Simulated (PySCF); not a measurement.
# A series of related molecules

The calculation used GIAO wB97X-D/pcSseg-1 magnetisability, rotational g tensor and spin-rotation constants, non-relativistic, gas phase (PySCF). Geometry: GFN2-xTB.

Each molecule in one low-energy conformer. The parent is N#CC[C@H]1C=C1F.

The calculation is non-relativistic, which matters for the atoms heavier than Zn.

(1) How does the isotropic susceptibility change along this series?
- N#CC[C@H]1C=C1F (base)
- N#CC[C@H]1C(F)=C1Br (H on C replaced by Br)
- N#CCC1=C(F)[C@@H]1CC#N (H on C replaced by CH2CN)
- N#CC[C@H]1C(F)=C1CCl (H on C replaced by CH2Cl)
- [H]/N=C\C1=C(F)[C@H]1CC#N (H on C replaced by CH=NH)

Results:

(1) 
| molecule | χ, cgs (10⁻⁶ cm³/mol) | magnetisability anisotropy (10⁻³⁰ J/T²) |
| --- | --- | --- |
| N#CC[C@H]1C=C1F | -54.7 | 136 |
| N#CC[C@H]1C(F)=C1Br | -81.1 | 107 |
| N#CCC1=C(F)[C@@H]1CC#N | -76.7 | 222 |
| N#CC[C@H]1C(F)=C1CCl | -82.4 | 246 |
| [H]/N=C\C1=C(F)[C@H]1CC#N | -62.9 | 245 |

The isotropic susceptibility is lowest for N#CC[C@H]1C(F)=C1CCl and highest for N#CC[C@H]1C=C1F.

Run times: 5 timed runs behind this (inputs of 11 to 15 atoms) took 21 to 46 s of wall time each (median 41 s), on one thread of various Arm Neoverse and Intel Xeon processors. The hosts were shared with other jobs, which can slow a run.
